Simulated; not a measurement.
Program: an electronic-structure code.

Input file:

```yaml
crystal:
  periodic: [false, false, false]
  atoms:
    - { symbol: B, position_ang: [-0.041285, 0.307151, -0.087453] }
    - { symbol: F, position_ang: [-0.05374, 0.511998, 1.212709] }
    - { symbol: F, position_ang: [1.105267, 0.096706, -0.679245] }
    - { symbol: Cl, position_ang: [-1.517202, 0.417155, -1.005743] }
    - { symbol: Cl, position_ang: [-0.21224, -2.602973, 0.975087] }
    - { symbol: H, position_ang: [-0.1692, -1.819336, 1.996245] }
basis:
  gaussian: { orbitals: def2-SVP }
hamiltonian:
  xc: cam_b3lyp
  dispersion: d4
neb:
  order_check: false
  images: 5
  f_tol: 0.05
  max_iterations: 8
  final_atoms:
    - { symbol: B, position_ang: [-0.09205174, -0.53067467, -0.39168018] }
    - { symbol: F, position_ang: [-0.08775421, 0.11337892, 1.94242653] }
    - { symbol: F, position_ang: [1.09532225, -0.0082085, -0.54469985] }
    - { symbol: Cl, position_ang: [-1.50931009, 0.33649169, -0.91226728] }
    - { symbol: Cl, position_ang: [-0.20450445, -2.21847649, 0.12368201] }
    - { symbol: H, position_ang: [-0.09010177, -0.78180996, 2.19413877] }
  initial_path: idpp
  optimiser: bfgs
```

Launched with:

```bash
$ dft run input.yaml --threads 2 --pin off --max-ram 3072MiB --backend cpu --events-out ev --progress --plain --runs-dir out
```

Does this input run?

The input was rejected before any iteration.

```
Error: YAML parse error: error: line 28 column 14: unknown variant `bfgs`, expected one of quadratic_models, fire, lbfgs
  --> <input>:28:14
   |
26 |     - { symbol: H, position_ang: [-0.09010177, -0.78180996, 2.19413877] }
27 |   initial_path: idpp
28 |   optimiser: bfgs
   |              ^ unknown variant `bfgs`, expected one of quadratic_models, fire, lbfgs
```

The CAM-B3LYP-D4/def2-SVP path search behind this (6 atoms in its input) lasted 0.03 s of wall time on 2 threads of Arm Neoverse N1. The host was shared, so the time is rough. The program was a development build.
